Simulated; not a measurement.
The numbers below are computed, except where a source is named.
Species: neutral tennessine. Configuration: [Rn] 5f14 6d10 7s2 7p5 (a chosen configuration; the ground configuration is not known).

Code: a radial shooting solver on a logarithmic mesh with Libxc functionals. Model: Dirac Kohn-Sham, BP86, spin-unpolarised, spherical densities, finite nucleus; open shells fill j = l - 1/2 first; Fermi nuclear charge, rms radius 6.13 fm (estimated from 0.836 A^(1/3) + 0.57 fm).

Energy parts (eV):
total: -1456654.77
kinetic: 2198803.78
electron-nucleus: -4143771.06
Hartree: 509414.43
exchange-correlation: -21101.92

Orbitals (lengths in bohr, moments of r in powers of bohr):
orbital  occ.  eigenvalue (eV)      <r^4>  small-component weight
1s1/2       2        -216217.7  4.665e-08                2.31e-01
2s1/2       2        -44943.63  5.386e-06                5.77e-02
2p1/2       2        -44038.35  2.683e-06                5.89e-02
2p3/2       4        -30008.08  9.590e-06                4.27e-02
3s1/2       2        -12177.81  0.0001971                2.03e-02
3p1/2       2        -11684.74  0.0001551                2.06e-02
3p3/2       4        -8265.663  0.0003867                1.57e-02
3d3/2       4        -7444.425  0.0002301                1.56e-02
3d5/2       6        -6896.603  0.0002867                1.47e-02
4s1/2       2        -3566.002   0.003683                8.03e-03
4p1/2       2        -3312.731   0.003475                8.00e-03
4p3/2       4        -2324.040   0.007553                6.14e-03
4d3/2       4        -1920.292   0.007028                5.90e-03
4d5/2       6        -1769.236   0.008393                5.54e-03
4f5/2       6        -1241.488   0.006616                5.17e-03
4f7/2       8        -1196.402   0.007181                5.02e-03
5s1/2       2        -974.2486    0.05159                3.12e-03
5p1/2       2        -856.5206    0.05489                3.03e-03
5p3/2       4        -564.1357     0.1167                2.26e-03
5d3/2       4        -390.1462     0.1475                2.01e-03
5d5/2       6        -350.2345     0.1768                1.87e-03
6s1/2       2        -202.5199     0.7941                1.01e-03
6p1/2       2        -156.8494     0.9929                9.13e-04
5f5/2       6        -141.9654     0.3147                1.45e-03
5f7/2       8        -132.8193     0.3456                1.39e-03
6p3/2       4         -88.4957      2.426                6.07e-04
6d3/2       4         -33.6080      5.876                4.11e-04
6d5/2       6         -27.3763      7.766                3.62e-04
7s1/2       2         -23.6125      23.69                2.02e-04
7p1/2       2         -12.2625      49.27                1.44e-04
7p3/2       3          -4.7060      224.8                6.47e-05

The highest occupied level is 7p3/2 at -4.706 eV. The electron density at the nucleus is 5.553e+07 e/bohr^3.

Timing: the run behind this needed 0.31 s (wall time) on one thread (processor not recorded).
